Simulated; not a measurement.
Two isomers of C2H3ClSSi: A = `Cl[SiH2]C1=CS1`, B = `C=C1S[SiH]1Cl`.

Program: an electronic-structure code. Geometries: PBE0-D4/def2-TZVP. ΔE: electronic, gas phase. CBS: MP2 limit from def2 TZ/QZ plus the TZ coupled-cluster correction, frozen cores. DFT in def2-TZVPP. One conformer a species, not always the lowest.

Problem. Which isomer does CCSD(T)/CBS put lower? Give the gap. (Best estimate.)

Solution. The calculation gave: B, by 37.4 kcal/mol.

Problem. Give E(B) − E(A) in kcal/mol with CCSD(T)/def2-SVP, r2SCAN-D4, LDA (SPW92), PBE0-D4, CCSD/def2-TZVPP, ωB97M-V, MP2/def2-TZVPP. (Estimate.)

Solution. The program gave: CCSD(T)/def2-SVP -37.5, r2SCAN-D4 -41.8, LDA (SPW92) -43.6, PBE0-D4 -41.2, CCSD/def2-TZVPP -37.1, ωB97M-V -38.3, MP2/def2-TZVPP -37.4. None reverses the order clearly.

Problem. Does the order hold for the free energy at 298.15 K (harmonic terms from PBE0-D4)? (Best estimate.)

Solution. Computed: Yes: G(B) − G(A) = -33.7 kcal/mol, for one conformer each. Modes under 60 cm⁻¹, often nearly free rotors, make the harmonic entropy too high.

Largest T1 diagnostic: 0.013.

Leaving LDA and LC-ωPBE aside and taking each functional with its dispersion term where it has one, the values, not all of them listed here, spread over 4.3 kcal/mol, from B97M-V to B2PLYP. LDA lies −2.8 kcal/mol from PBE without D4. In def2-TZVPP, CCSD(T) changes the Hartree–Fock value by −2.1 kcal/mol (the triples alone add −0.3 kcal/mol) and MP2 changes it by −2.1 kcal/mol.

Wall-clock times of runs on species here (8 atoms): LC-wPBE/def2-TZVPP single point (2 runs), 4.4 to 4.5 s each; r2SCAN-D4/def2-TZVPP single point (2 runs), 8.5 to 9 s each; wB97M-V/def2-TZVPP single point (2 runs), 20 to 22 s each; PBE0-D4/def2-TZVP vibrational analysis (2 runs), 3.6 to 3.8 min each. They ran on 2 threads of Arm Neoverse V1. The hosts were shared, and the program was a development build.
